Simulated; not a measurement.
Consider the ligand exchange at the Si–O bond: `CO[SiH](N)F` + `N[SiH](O)O` → `N[Si@H](F)O[Si@@H](N)O` + CH₃OH.

Isolated molecules relaxed with PBE0-D4/def2-TZVP; ΔE leaves out vibrations. CCSD(T)/CBS adds triple-zeta CCSD(T) − MP2 to the extrapolated MP2 energy (def2 sets, frozen cores). This one scheme is used for every species. One conformer a species, not always the lowest.

```
                 species  CCSD/CBS(def2) energy (Eh)
           `CO[SiH](N)F`                  -560.52134
            `N[SiH](O)O`                  -497.25378
`N[Si@H](F)O[Si@@H](N)O`                  -942.18138
                   CH₃OH                  -115.60252
```

Task: Work out ΔE.

Result: ΔE = (-942.18138) + (-115.60252) − (-560.52134) − (-497.25378) = -0.00878 Eh = -23.1 kJ/mol. CCSD(T)/CBS gives -22.4 kJ/mol.

Largest T1 diagnostic among the species: 0.011.

The D4 term adds −5.0 kJ/mol with B3LYP and −3.2 kJ/mol with PBE0; it sums over pairs of atoms, weighted by their polarisabilities, and B3LYP, whose exchange is more repulsive, gets the larger term. In def2-TZVPP, CCSD(T) changes the Hartree–Fock value by +3.1 kJ/mol (the triples alone add +0.6 kJ/mol) and MP2 changes it by +4.4 kJ/mol.

B3LYP here is the variant with VWN-RPA as its local correlation; programs differ in this.

Wall-clock times of runs on species here (6 to 14 atoms): PBE0-D4/def2-TZVPP single point (4 runs), 1.2 to 9 s each on 2 to 4 threads, plus one NVIDIA H100 GPU for one of the runs; PBE0-D4/def2-TZVP vibrational analysis (3 runs), 29 s to 1.7 min each on 2 to 4 threads. The processor was AMD EPYC 7R13 (where recorded). Some hosts and some GPUs were shared with other jobs. The program was a development build.
